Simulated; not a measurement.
Cost and result for the atomization energy of CH5BGeO (`B1[CH2][GeH2][O]1`) (9 atoms, 9 bonds).

```xyz
9

B    -0.790   -0.911   -0.386
C     0.325    0.109   -0.920
Ge    0.354    0.604    0.966
O    -0.931   -0.726    0.954
H    -1.434   -1.725   -0.987
H    -0.018    0.876   -1.616
H     1.237   -0.340   -1.316
H    -0.271    1.927    1.437
H     1.528    0.187    1.867
```

Charge 0, multiplicity 1. Correlated methods include outer-core shells of Ge, which these sets cover unevenly. Scalar relativity is left out up to krypton. Geometry: relaxed with PBE0-D4/def2-TZVP. Program: an electronic-structure code. All runs use 2 threads of an Arm Neoverse V1 on a shared host. Times are those of one run each, without the atoms' runs, and a repeat can differ threefold. Electronic energies, without spin–orbit coupling; frozen cores. CCSD(T)/CBS adds CCSD(T) − MP2 in def2-TZVPP to the MP2 limit, and its time is that of the two runs behind it. T1 = 0.013. With those shells the extrapolation isn't a true limit. B3LYP takes the VWN-RPA correlation (the form of Gaussian; ORCA's B3LYP/G).

CCSD(T)/CBS is a level of theory with its own doubt, some kJ/mol a heavy atom from the limit and from the frozen cores, so smaller differences don't rank the functionals.

```
                            level  functions  wall time
               BLYP-D4/def2-TZVPP        211      3.2 s
               PBE0-D4/def2-TZVPP        211      3.9 s
              BHLYP-D4/def2-TZVPP        211      4.4 s
B3LYP-D4/def2-TZVPP (with forces)        211      6.5 s
            r2SCANh-D4/def2-TZVPP        211      7.5 s
                B2PLYP/def2-TZVPP        211      7.5 s
              PBE-QIDH/def2-TZVPP        211      7.5 s
                 CCSD(T)/def2-SVP         99      7.5 s
                B97M-V/def2-TZVPP        211       14 s
 ωB97M-V/def2-TZVPP (with forces)        211       17 s
                   MP2/def2-QZVPP        410       32 s
               CCSD(T)/def2-TZVPP        211    2.5 min
                CCSD(T)/CBS(def2)          –      3 min
```

**Question.** What atomization energy does each give, and how far from CCSD(T)/CBS? (An estimate is asked.)

**Answer.** Computed: 
```csv
level,atomization (kcal/mol),difference from CCSD(T)/CBS,per bond
BLYP-D4/def2-TZVPP,786.4,-6.6,-0.7
PBE0-D4/def2-TZVPP,792.2,-0.8,-0.1
BHLYP-D4/def2-TZVPP,769.5,-23.5,-2.6
B3LYP-D4/def2-TZVPP (with forces),789.2,-3.8,-0.4
r2SCANh-D4/def2-TZVPP,792.6,-0.4,0.0
B2PLYP/def2-TZVPP,784.9,-8.1,-0.9
PBE-QIDH/def2-TZVPP,791.0,-2.0,-0.2
CCSD(T)/def2-SVP,752.3,-40.7,-4.5
B97M-V/def2-TZVPP,799.6,6.6,0.7
ωB97M-V/def2-TZVPP (with forces),793.3,0.3,0.0
MP2/def2-QZVPP,800.2,7.2,0.8
CCSD(T)/def2-TZVPP,776.7,-16.3,-1.8
CCSD(T)/CBS(def2),793.0,0.0,0.0
```

The D4 term adds +6.4 kcal/mol with B3LYP and +3.3 kcal/mol with PBE0; it sums over pairs of atoms, weighted by their polarisabilities, and B3LYP, whose exchange is more repulsive, gets the larger term. Leaving LDA and LC-ωPBE aside and taking each functional with its dispersion term where it has one, the values, not all of them listed here, spread over 34.7 kcal/mol, from BHLYP-D4 to PBE-D4. LDA lies +105.4 kcal/mol from PBE without D4, its usual overbinding. From r2SCAN to r2SCAN0 (25 % exact exchange), in def2-TZVPP and without D4, the atomization energy moves by −12.3 kcal/mol: exact exchange takes away binding that semilocal exchange gives to molecules.

For some Ge, Se and Sn compounds the MP2-based and the directly extrapolated limit differ by 10 to 25 kJ/mol.
